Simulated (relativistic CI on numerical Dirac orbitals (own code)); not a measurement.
**Inner-shell lines of Rg82+**

These numbers are calculated, not measured: Dirac-Coulomb-Breit CI, separate exchange-only KLI orbitals for each configuration, QED by a radiative potential, unscaled Slater integrals (own radial code, finite nucleus).

CI space (outside the closed core 2s2 2p6 3s2 3p6 3d10): 1s2 4s, 1s 4s 4p, 1s 4s 5p, 1s 4p 5p, 1s2 4p, 1s 4p2. Levels of other configurations are missing.

The table holds the strongest lines. The upper levels have an inner-shell vacancy. Auger decay, open to those above the ionisation limit, is not computed, and radiative decays to configurations outside the model are missing too. Absolute energies can be off by a few tenths of a per cent, so close lines can change order. LS names give the leading component, which can be well under half, for lower levels too. Brackets number the levels in order of energy.

```csv
E (eV),Upper,Lower,A (s⁻¹),gA (s⁻¹)
184689.7,1s 4s 4p 4P°_1/2 [4],1s2 4s 2S_1/2 [1],1.91e+15,3.82e+15
184693.9,1s 4s 4p 4P°_3/2 [5],1s2 4s 2S_1/2 [1],3.17e+15,1.27e+16
184698.0,1s 4p2 4P_1/2 [7],1s2 4p 2P°_1/2 [2],4.85e+15,9.69e+15
184715.9,1s 4p2 4P_3/2 [12],1s2 4p 2P°_3/2 [3],2.91e+15,1.16e+16
184718.2,1s 4p2 2P_1/2 [13],1s2 4p 2P°_3/2 [3],3.24e+15,6.47e+15
184718.5,1s 4p2 2D_5/2 [14],1s2 4p 2P°_3/2 [3],3.21e+15,1.93e+16
184734.0,1s 4s 4p 2P°_1/2 [6],1s2 4s 2S_1/2 [1],1.47e+15,2.93e+15
185645.0,1s 4p2 4P_3/2 [12],1s2 4p 2P°_1/2 [2],2.43e+15,9.72e+15
185647.4,1s 4p2 2P_1/2 [13],1s2 4p 2P°_1/2 [2],8.18e+15,1.64e+16
185661.1,1s 4s 4p 2P°_3/2 [9],1s2 4s 2S_1/2 [1],7.64e+15,3.06e+16
185667.8,1s 4p2 2D_3/2 [15],1s2 4p 2P°_1/2 [2],5.74e+15,2.30e+16
185679.3,1s 4p2 4P_5/2 [16],1s2 4p 2P°_3/2 [3],2.08e+15,1.25e+16
185679.6,1s 4s 4p 2P°_1/2 [10],1s2 4s 2S_1/2 [1],8.04e+15,1.61e+16
185688.3,1s 4p2 2P_3/2 [17],1s2 4p 2P°_3/2 [3],1.22e+16,4.90e+16
185694.5,1s 4s 4p 2P°_3/2 [11],1s2 4s 2S_1/2 [1],6.22e+14,2.49e+15
185700.3,1s 4p2 2S_1/2 [18],1s2 4p 2P°_3/2 [3],6.14e+15,1.23e+16
187809.1,1s 4p 5p 4D_3/2 [22],1s2 4p 2P°_1/2 [2],1.45e+15,5.79e+15
187831.2,1s 4s 5p 4P°_3/2 [19],1s2 4s 2S_1/2 [1],1.46e+15,5.83e+15
187834.8,1s 4p 5p 4P_1/2 [24],1s2 4p 2P°_1/2 [2],1.48e+15,2.96e+15
187854.0,1s 4p 5p 2D_5/2 [33],1s2 4p 2P°_3/2 [3],1.46e+15,8.77e+15
187855.6,1s 4p 5p 4P_3/2 [34],1s2 4p 2P°_3/2 [3],1.23e+15,4.90e+15
187859.8,1s 4p 5p 2P_1/2 [35],1s2 4p 2P°_3/2 [3],1.44e+15,2.89e+15
187867.4,1s 4s 5p 2P°_1/2 [21],1s2 4s 2S_1/2 [1],9.29e+14,1.86e+15
188274.0,1s 4p 5p 2D_3/2 [30],1s2 4p 2P°_1/2 [2],2.01e+15,8.03e+15
188275.1,1s 4p 5p 2P_1/2 [31],1s2 4p 2P°_1/2 [2],4.05e+15,8.09e+15
188290.3,1s 4s 5p 2P°_3/2 [26],1s2 4s 2S_1/2 [1],2.59e+15,1.04e+16
188292.1,1s 4p 5p 2D_3/2 [32],1s2 4p 2P°_1/2 [2],2.05e+15,8.19e+15
188293.4,1s 4s 5p 2P°_1/2 [27],1s2 4s 2S_1/2 [1],4.03e+15,8.06e+15
188308.0,1s 4p 5p 2P_3/2 [38],1s2 4p 2P°_3/2 [3],1.41e+15,5.64e+15
188312.0,1s 4p 5p 2P_1/2 [39],1s2 4p 2P°_3/2 [3],2.92e+15,5.83e+15
188313.7,1s 4p 5p 2D_5/2 [40],1s2 4p 2P°_3/2 [3],3.49e+15,2.09e+16
188316.2,1s 4p 5p 2D_5/2 [41],1s2 4p 2P°_3/2 [3],5.26e+14,3.15e+15
188322.0,1s 4p 5p 2P_3/2 [42],1s2 4p 2P°_3/2 [3],2.63e+15,1.05e+16
188322.2,1s 4s 5p 2P°_3/2 [28],1s2 4s 2S_1/2 [1],1.43e+15,5.73e+15
188330.0,1s 4p 5p 2S_1/2 [43],1s2 4p 2P°_3/2 [3],1.15e+15,2.30e+15
```

The calculation behind this took 0.23 s of wall time on one thread (processor not recorded).
